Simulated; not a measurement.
## Abstraction of H: AlH(SH)2 + GeH(CH3)2 → Al(SH)2 + GeH2(CH3)2

Species: AlH(SH)2, singlet; GeH(CH3)2, doublet; Al(SH)2, doublet; GeH2(CH3)2, singlet. A radical takes H: the energy is the difference in strength between the Al–H bond broken and the Ge–H bond made.

Shapes, held fixed at every level: PBE0-D4/def2-TZVP. Flexible molecules stand in one conformer, not always the lowest. Programs: an electronic-structure code. The zero-point and thermal change to 298 K, harmonic and unscaled (PBE0-D4/def2-TZVP), is +4.1 kJ/mol.

Task: Estimate ΔH(298 K) of this reaction.

Result: The highest level, CCSD(T)/def2-TZVPP, gives ΔH(298 K) = -12.9 kJ/mol; the levels span -13.4 to -1.0. The column of differences is taken from that level and isn't an error. No measured value is set beside it here. Open shells run unrestricted. Relativity is left out for Ge. Outer-core shells of Ge are correlated, in sets that cover them unevenly. Core time is wall time times threads, on shared x86 and Arm servers, and rough.

```json
{"level": "BHLYP-D4/def2-TZVPP", "kind": "global hybrid", "ΔH(298 K) (kJ/mol)": "-9.1", "less CCSD(T)/def2-TZVPP": "+3.8", "core time (sum over the molecules)": "42 s"}
{"level": "r2SCAN0-D4/def2-TZVPP", "kind": "global hybrid", "ΔH(298 K) (kJ/mol)": "-13.4", "less CCSD(T)/def2-TZVPP": "-0.5", "core time (sum over the molecules)": "65 s"}
{"level": "wB97M-V/def2-TZVPP", "kind": "range-separated hybrid", "ΔH(298 K) (kJ/mol)": "-1.0", "less CCSD(T)/def2-TZVPP": "+11.9", "core time (sum over the molecules)": "1.9 min"}
{"level": "wB97X-V/def2-TZVPP", "kind": "range-separated hybrid", "ΔH(298 K) (kJ/mol)": "-7.9", "less CCSD(T)/def2-TZVPP": "+5.0", "core time (sum over the molecules)": "87 s"}
{"level": "CCSD/def2-SVP", "kind": "coupled cluster or CI", "ΔH(298 K) (kJ/mol)": "-8.8", "less CCSD(T)/def2-TZVPP": "+4.1", "core time (sum over the molecules)": "–"}
{"level": "CCSD/def2-TZVPP", "kind": "coupled cluster or CI", "ΔH(298 K) (kJ/mol)": "-11.2", "less CCSD(T)/def2-TZVPP": "+1.7", "core time (sum over the molecules)": "–"}
{"level": "CCSD(T)/def2-TZVPP", "kind": "coupled cluster or CI", "ΔH(298 K) (kJ/mol)": "-12.9", "less CCSD(T)/def2-TZVPP": "0.0", "core time (sum over the molecules)": "13 min"}
```

Time and hardware: 28 timed runs behind this (inputs of 5 to 11 atoms) needed 1.7 s to 4.5 min of wall time each (median 9.5 s), on 2 to 4 threads of Arm Neoverse V1 (where recorded), plus one NVIDIA H100 GPU for 2 of the runs. For example: BHLYP-D4/def2-TZVPP single point (4 runs), 3.5 to 6 s each on 2 to 4 threads; r2SCAN0-D4/def2-TZVPP single point (4 runs), 6 to 9 s each on 2 to 4 threads; wB97M-V/def2-TZVPP single point (4 runs), 10 to 18 s each on 2 to 4 threads; PBE0-D4/def2-TZVP vibrational analysis (4 runs), 79 s to 4.2 min each on 2 to 4 threads. This isn't a like-for-like benchmark. Some hosts and some GPUs were shared with other jobs. The program was a development build.
